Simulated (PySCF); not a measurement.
C6H7, charge +1, singlet, geometry from GFN2-xTB (a state made from the parent by changing its charge). Base run: HF/6-31G in PySCF.

Here is a job for PySCF.
```python
from pyscf import gto, scf, solvent

mol = gto.Mole()
mol.atom = '''
    C     0.532105   -1.139035    0.280622
    C    -0.725240   -1.298757    0.378932
    C    -1.341501   -0.044721   -0.330517
    C    -0.515958    1.219280   -0.064959
    C     0.960373    1.014786   -0.153887
    C     1.512174   -0.208121    0.041774
    H    -1.367501   -2.069333    0.756534
    H    -1.423142   -0.252049   -1.401037
    H    -2.346224    0.047630    0.085044
    H    -0.824398    1.992855   -0.771278
    H    -0.721804    1.604511    0.943569
    H     1.595399    1.847908   -0.422472
    H     2.555956   -0.432116   -0.102151
'''
mol.basis = '6-31g'
mol.charge = 1
mol.spin = 0
mol.verbose = 3
mol.build()

mf = scf.RHF(mol)
mf.kernel()
mf.analyze()
```

The base run was repeated with changes; each row names its change, and settings that it needs were set with it.

```csv
change,ΔE vs base (kcal/mol),HOMO-LUMO gap (eV)
base,0.000,9.75
model = IEF-PCM; solvent = dichloromethane; vdw_scale = 1.4,-44.21,9.79
model = COSMO; solvent = dichloromethane,___,9.83
model = ddCOSMO; solvent = dichloromethane,-46.96,9.83
model = IEF-PCM; solvent = dichloromethane; r_probe = 0.5,-41.22,9.79
model = IEF-PCM; solvent = dichloromethane; vdw_scale = 1.0,-59.96,9.92
model = IEF-PCM; solvent = dichloromethane; lebedev_order = 41,-50.00,9.83
model = IEF-PCM; solvent = 2-propanol,___,9.84
model = SS(V)PE; solvent = dichloromethane,-46.59,9.84
model = IEF-PCM; solvent = dichloromethane,-49.97,9.83
model = IEF-PCM; solvent = toluene,-32.53,9.79
model = IEF-PCM; solvent = chloroform,___,___
```

Fill in the missing entries.


- model = COSMO; solvent = dichloromethane, ΔE vs base (kcal/mol): -47.31
- model = IEF-PCM; solvent = 2-propanol, ΔE vs base (kcal/mol): -53.35
- model = IEF-PCM; solvent = chloroform, ΔE vs base (kcal/mol): -44.31
- model = IEF-PCM; solvent = chloroform, HOMO-LUMO gap (eV): 9.82

The base is the gas phase, so ΔE is the electrostatic part of solvation at a fixed geometry, without cavity and dispersion terms.
